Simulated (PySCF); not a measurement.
Identify the compound

An unknown has the formula C$_{4}$H$_{8}$F$_{2}$Si$_{2}$. Its calculated NMR data are:

$^{1}$H NMR (400 MHz, computed): δ 7.32 (m, 2H), 5.63 (m, 2H), 4.53 (m, 2H), 4.36 (m, 2H).

$^{13}$C{$^{1}$H} NMR (computed): δ 151.6 (CH), 88.0 (CH).

PySCF 2.14 calculation with NMR shieldings at PBE0/pcSseg-1/GIAO and geometry from GFN2-xTB; single conformer, no relativistic terms, one averaged value for each set of equivalent atoms, isolated molecule.

Scale: TMS for $^{1}$H (σref 31.72), $^{13}$C (σref 186.93) (reference shieldings calculated alike).

Q: Propose a structure and justify it.

A: 
The formula gives 2 degrees of unsaturation (1 ring in the answer). 2 carbon signals for 4 carbons: some carbons are equivalent by symmetry or fast rotation. Carbon types of the structure: 4 × CH, leaving 4 H on heteroatoms. δC 151.6: alkene CH; as expected for a trigonal carbon in a double bond. δC 88.0: sp3 CH bonded to F and Si; pulled downfield by the heteroatom. δH 7.32: hydrogen on an alkene CH; attached to an sp2 carbon and in the plane of the double bond. δH 5.63: hydrogen on an sp3 CH bonded to F and Si; its carbon carries F, an electronegative neighbour. δH 4.53, 4.36: hydrogen on a silicon bonded to 2 C, in a 6-membered ring.

These data were computed for SMILES [C@H]1(F)[C@H](F)[SiH2]C=C[SiH2]1.

This is the structure that produced the data.

Splittings by $^{19}$F in the carbon and heteronuclear signals aren't shown, as no couplings were computed. Shifts are as computed. Against solution values, carbons near 30 ppm lie about +3 ppm off and those near 130 ppm about +5 ppm. Of 1309 compounds with measured shifts, 239 miss one by over three times the rms of a fit or turn the order of signals round; such compounds aren't used in these exercises. Multiplicities follow the n + 1 count of equivalent neighbours, as no J values were calculated; m marks all less simple cases, F and P coupling included.

The PBE0/pcSseg-1 NMR shielding run behind this (16 atoms in its input) took 55 s of wall time on one thread of Arm Neoverse N1, with a peak memory of 0.78 GiB. The host was shared with other jobs, which can slow a run.
